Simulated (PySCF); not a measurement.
## Quadrupole couplings in SMILES BrC1CCCCC1, C$_{6}$H$_{11}$Br

Molfile (atoms numbered from 1):
```
C6H11Br
     RDKit          3D

 18 18  0  0  0  0  0  0  0  0999 V2000
    1.3941    1.2666    1.2719 Br  0  0  0  0  0  0  0  0  0  0  0  0
    0.9446    0.6122   -0.5382 C   0  0  0  0  0  0  0  0  0  0  0  0
   -0.3207    1.2917   -1.0381 C   0  0  0  0  0  0  0  0  0  0  0  0
   -1.5745    0.8090   -0.3175 C   0  0  0  0  0  0  0  0  0  0  0  0
   -1.6908   -0.7115   -0.3593 C   0  0  0  0  0  0  0  0  0  0  0  0
   -0.4378   -1.3811    0.1967 C   0  0  0  0  0  0  0  0  0  0  0  0
    0.8163   -0.9030   -0.5257 C   0  0  0  0  0  0  0  0  0  0  0  0
    1.8136    0.9237   -1.1326 H   0  0  0  0  0  0  0  0  0  0  0  0
   -0.2162    2.3850   -0.9675 H   0  0  0  0  0  0  0  0  0  0  0  0
   -0.4009    1.0508   -2.1147 H   0  0  0  0  0  0  0  0  0  0  0  0
   -1.5360    1.1480    0.7319 H   0  0  0  0  0  0  0  0  0  0  0  0
   -2.4636    1.2786   -0.7676 H   0  0  0  0  0  0  0  0  0  0  0  0
   -2.5812   -1.0426    0.1989 H   0  0  0  0  0  0  0  0  0  0  0  0
   -1.8435   -1.0357   -1.4051 H   0  0  0  0  0  0  0  0  0  0  0  0
   -0.3410   -1.1482    1.2708 H   0  0  0  0  0  0  0  0  0  0  0  0
   -0.5164   -2.4770    0.1198 H   0  0  0  0  0  0  0  0  0  0  0  0
    1.7219   -1.3558   -0.0955 H   0  0  0  0  0  0  0  0  0  0  0  0
    0.7750   -1.2224   -1.5840 H   0  0  0  0  0  0  0  0  0  0  0  0
  1  2  1  0
  2  3  1  0
  3  4  1  0
  4  5  1  0
  5  6  1  0
  6  7  1  0
  7  2  1  0
  2  8  1  0
  3  9  1  0
  3 10  1  0
  4 11  1  0
  4 12  1  0
  5 13  1  0
  5 14  1  0
  6 15  1  0
  6 16  1  0
  7 17  1  0
  7 18  1  0
M  END
```

Level of theory for the field gradients with picture change: PBE/pcJ-1 (dyall-v2z on Br), spin–orbit X2C-1e with SNSO screening, no solvent, Gaussian nuclear model, PBE0-D3(BJ)/def2-SVP geometry (PySCF 2.14 with density-fitted X2C routines).

Quadrupole moments (barn): 79Br 0.313. With this set bromine couplings come out about 5 to 10 % above microwave values.

Question: Give Vzz, the asymmetry η and eQq/h.

Answer: 
```csv
nucleus,atoms,Vzz (au),η,eQq/h (MHz)
79Br,Br1,7.525,0.01,553.4
```

Question: Where would the pure NQR of 79Br at Br1 lie?

Answer: I = 3/2: ν = ½|eQq/h|(1 + η²/3)^½ = 277 MHz, an estimate for the free molecule; solids mostly lie some per cent lower.

Question: What do the heavy atoms' gradients become without picture change, and without relativity?

Answer: 
| atoms | with picture change | without | non-relativistic |
| --- | --- | --- | --- |
| Br1 | 7.525 | 7.777 | 7.080 |

Vzz in au. Without picture change the untransformed operator acts on decoupled orbitals, whose amplitude near the nucleus is too large.

Of two timed runs behind this (PBE/pcJ-1 Br:dyall-v2z NMR shielding; inputs of 18 atoms), the shorter took 53 s of wall time and the longer 2 min, on one thread of Arm Neoverse V2 or Intel Xeon Platinum 8488C. The hosts were shared with other jobs.
